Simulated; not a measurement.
Reactions of `[NH2][GeH3]`.

Gas-phase electronic energies from the program, PBE0-D4/def2-TZVP geometries. CCSD(T)/CBS adds triple-zeta CCSD(T) − MP2 to the extrapolated MP2 energy (def2 sets, frozen cores). This one scheme is used for every species, atoms too. No spin–orbit coupling; open shells (•) take unrestricted orbitals. Spin–orbit coupling would lower the free atoms: a little for F. Elements past krypton have def2 core potentials. For Ge, Te outer-core shells are correlated without core-valence functions, so the limit isn't a true one: a few kJ/mol of doubt a bond, and 10 to 20 or more in all where bonds break to atoms. Scalar relativity is left out up to krypton. One conformer a species, not always the lowest.

**Question.** Order these by ΔE at CCSD(T)/CBS, lowest first. (Best estimate.)
A. `[NH2][GeH3]` + `OC[TeH]` → `[GeH3][O]C[TeH]` + NH₃
B. `[NH2][GeH3]` + `O[SiH](F)S` → `O[SiH](F)[S][GeH3]` + NH₃
C. `[NH2][GeH3]` + `CBC` → `C[B](C)[GeH3]` + NH₃
D. `[NH2][GeH3]` + F• → `[NH][GeH3]`• + H–F
E. `[NH2][GeH3]` + `BS` → `B[S][GeH3]` + NH₃
F. `[NH2][GeH3]` + `N=CBO` → `OB/C=[N]/[GeH3]` + NH₃

**Answer.** D (-1.14 eV), B (-0.58 eV), E (-0.47 eV), A (-0.24 eV), C (-0.02 eV), F (+0.10 eV).

Largest T1 diagnostic: 0.015, for `BS`.

Wall times of runs on species here (2 to 13 atoms): PBE0-D4/def2-TZVP relaxation (14 runs), 0.76 to 97 s each; PBE0-D4/def2-TZVP vibrational analysis (12 runs), 1.2 s to 2.8 min each. They ran on 2 to 4 threads of various AMD EPYC, Arm Neoverse and Intel Xeon processors (where recorded). Some hosts were shared, so the times are rough. The program was a development build.
